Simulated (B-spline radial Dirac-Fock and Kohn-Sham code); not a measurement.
**Photoabsorption cross section of Ra²⁺ by shell**

System: radium as Ra²⁺ in the configuration [Xe] 4f14 5d10 6s2 6p6.

The run's input, task.json:

```json
{"items": [{
  "Z": 88,
  "q": 2,
  "cfg": [[1, 0, 2], [2, 0, 2], [2, 1, 6], [3, 0, 2], [3, 1, 6], [3, 2, 10], [4, 0, 2], [4, 1, 6], [4, 2, 10], [4, 3, 14], [5, 0, 2], [5, 1, 6], [5, 2, 10], [6, 0, 2], [6, 1, 6]],
  "A": 226,
  "rrms": 5.7211,
  "do": ["binding", "quiet", "photo"],
  "hv": [27.7, 48.9, 78.5, 105.0, 112.0, 158.0, 202.0, 211.0, 236.0, 369.0, 775.0, 945.0, 1200.0, 1250.0, 3590.0, 4170.0, 8840.0, 18700.0, 22700.0, 25100.0, 27800.0, 29600.0, 131000.0, 146000.0]
}]}
```

Command: `python xray_run.py task.json out`

Method: independent-particle photoionisation in a Dirac-Hartree-Slater potential with a Latter tail, all multipoles, thresholds from Dirac-Fock ΔSCF. Computed with a radial finite-basis atomic code.

Computed thresholds (eV): K 103929.9, L1 19259.6, L2 18504.9, L3 15465.5, M1 4850.4, M2 4511.0, M3 3812.7, M4 3271.4, M5 3128.7, N1 1236.3, N2 1085.2, N3 905.9, N4 662.4, N5 629.1, N6 308.0, N7 300.0, O1 278.2, O2 220.0, O3 181.0, O4 93.27, O5 87.68, P1 54.94, P2 37.39, P3 31.22.

```csv
photon energy (eV),total (b),K (%),L (%),M (%),N (%),O (%),P (%)
48.9,2.514e+06,–,–,–,–,–,100.0
78.5,737400,–,–,–,–,–,100.0
105,8.257e+06,–,–,–,–,95.6,4.4
112,6.209e+06,–,–,–,–,95.0,5.0
158,1.228e+06,–,–,–,–,86.7,13.3
202,803200,–,–,–,–,86.0,14.0
211,722700,–,–,–,–,85.4,14.6
236,729400,–,–,–,–,87.6,12.4
369,2.517e+06,–,–,–,79.9,18.1,2.0
775,3.320e+06,–,–,–,91.7,7.7,0.6
945,2.567e+06,–,–,–,91.6,7.9,0.6
1200,1.686e+06,–,–,–,90.7,8.7,0.6
1250,1.593e+06,–,–,–,90.7,8.7,0.6
3590,573400,–,–,71.3,24.7,3.8,0.3
4170,460700,–,–,74.8,21.5,3.4,0.3
8840,79230,–,–,76.6,19.4,3.7,0.4
18700,38310,–,70.2,22.6,5.8,1.2,0.2
22700,27020,–,74.6,19.2,4.9,1.1,0.1
25100,20870,–,74.8,19.1,4.9,1.1,0.1
27800,16020,–,75.0,18.9,4.9,1.1,0.2
29600,13600,–,75.1,18.8,4.9,1.1,0.2
131000,1131,78.1,16.6,4.0,1.0,0.2,0.0
146000,854.6,78.4,16.4,3.9,1.0,0.2,0.0
```

Problem. With what power of the photon energy does the total fall between 131000 and 146000 eV?

Solution. As E^-2.58. The non-relativistic Born limit for an s electron far above threshold is E^-3.5; near threshold and at relativistic energies the fall is slower.

Run: 9.4 s of CPU time on 1 thread of Intel(R) Xeon(R) Platinum 8259CL CPU @ 2.50GHz (shared host), peak memory 0.48 GiB.
